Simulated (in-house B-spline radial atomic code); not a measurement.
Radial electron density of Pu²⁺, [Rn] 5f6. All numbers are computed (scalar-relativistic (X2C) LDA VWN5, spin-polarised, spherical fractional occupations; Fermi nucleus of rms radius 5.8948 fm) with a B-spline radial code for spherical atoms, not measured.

One-electron X2C: radii and densities carry no picture-change correction, so inner-shell <1/r> comes out high (for 1s by about 2 % at Z = 33, 5 % at 54, 10 % at 75, 30 % at 118) and <r> low.

Columns: r (bohr), 4πr²n(r) (electrons per bohr), bar.

```
0.000213    7.198 ##
0.000265    9.438 ##
 0.00033    12.29 ###
 0.00041    15.84 ####
 0.00051    20.32 #####
0.000635    25.93 ######
0.000791    32.88 ########
0.000984    41.31 ##########
 0.00122    51.27 ############
 0.00152    63.23 ###############
  0.0019    77.13 ##################
 0.00236       92 ######################
 0.00294    107.7 #########################
 0.00366    122.9 #############################
 0.00455    135.7 ################################
 0.00566    144.4 ##################################
 0.00705    147.1 ###################################
 0.00877      143 ##################################
  0.0109    133.6 ################################
  0.0136    123.2 #############################
  0.0169    119.2 ############################
  0.0211    128.1 ##############################
  0.0262    149.9 ###################################
  0.0326      175 #########################################
  0.0406    186.1 ############################################
  0.0505    173.6 #########################################
  0.0629    151.2 ####################################
  0.0782    147.9 ###################################
  0.0974    169.1 ########################################
   0.121      178 ##########################################
   0.151      147 ###################################
   0.188    113.1 ###########################
   0.234    118.6 ############################
   0.291    129.8 ###############################
   0.362    101.5 ########################
    0.45    60.38 ##############
   0.561    43.92 ##########
   0.698    39.92 #########
   0.868    29.95 #######
    1.08    19.41 #####
    1.34    13.47 ###
    1.67    9.094 ##
    2.08    4.891 #
    2.59    1.896 
    3.23   0.5028 
    4.02  0.09185 
       5  0.01172 
    6.22 0.001037
```

On this grid the curve has 4 maxima, near 0.00705, 0.0406, 0.121, 0.291 bohr.

The 5f up radial function P(r) = rR(r), positive near the nucleus:

```
r (bohr)          P
  0.0169  0.0009185
  0.0262   0.004065
  0.0406    0.01641
  0.0629    0.05756
  0.0974      0.164
   0.151     0.3452
   0.234     0.4512
   0.362     0.1885
   0.561     -0.436
   0.868    -0.8811
    1.34    -0.8046
    2.08    -0.4648
    3.23    -0.1781
       5    -0.0378
```

Cost: a run of the calculation behind this took 0.25 s (wall time) on one thread (processor not recorded).
